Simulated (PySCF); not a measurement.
Cartesian coordinates in Å; atom numbers follow the order of the lines, from 1:
```xyz
20

Ge   -0.1616   -0.2347   -0.4134
C    -0.1230   -0.2381    1.5522
C     0.6172    0.9444    2.1648
H     0.3323   -1.1898    1.8757
H    -1.1677   -0.2667    1.9067
H     0.6094    0.9122    3.2666
H     1.6732    0.9707    1.8503
H     0.1686    1.9055    1.8660
C     1.6720   -0.2593   -1.1007
H     2.2053    0.6641   -0.8292
H     1.6755   -0.3443   -2.1980
H     2.2313   -1.1130   -0.6885
C    -1.0684    1.3809   -1.0495
H    -1.1323    1.3819   -2.1480
H    -0.5252    2.2857   -0.7377
H    -2.0911    1.4378   -0.6469
C    -1.1207   -1.8189   -1.0477
H    -2.1491   -1.8378   -0.6565
H    -0.6114   -2.7378   -0.7196
H    -1.1718   -1.8287   -2.1470
```

Geometry: PBE0-D3(BJ)/def2-SVP; GIAO absolute shieldings from PySCF, gas phase, non-relativistic, averaged over equivalent atoms.

At B3LYP/pcSseg-1 (pcSseg-2 on Ge) (218 basis functions, 36 s wall time on 1 thread of an Intel Xeon, shared host):
| atoms | σ (ppm) |
| --- | --- |
| Ge1 | 1287.2 |
| C2 | 166.0 |
| C3 | 168.1 |
| C9/C13/C17 | 182.1 |
| H6/H7/H8 | 30.27 |
| H4/H5 | 30.79 |
| H10/H11/H12/H14/H15/H16/H18/H19/H20 | 31.28 |

Q: Predict the values at PBE0/pcSseg-1 (pcSseg-2 on Ge) on the same geometry.

A: 
```
                              atoms  σ at PBE0/pcSseg-1 (pcSseg-2 on Ge)  change
                                Ge1                               1331.5   +44.3
                                 C2                                173.0    +7.0
                                 C3                                173.9    +5.8
                         C9/C13/C17                                187.7    +5.6
                           H6/H7/H8                                30.19   -0.08
                              H4/H5                                30.71   -0.08
H10/H11/H12/H14/H15/H16/H18/H19/H20                                31.18   -0.10
```

The largest change is at Ge1 (germanium bonded to 4 C). Cost: 218 basis functions, 48 s wall time on 1 thread of an Intel Xeon, shared host. The order of the carbon signals is the same at both levels.

Relativistic effects, spin–orbit coupling among them, are left out; they matter for Ge and for the light atoms bonded to it.
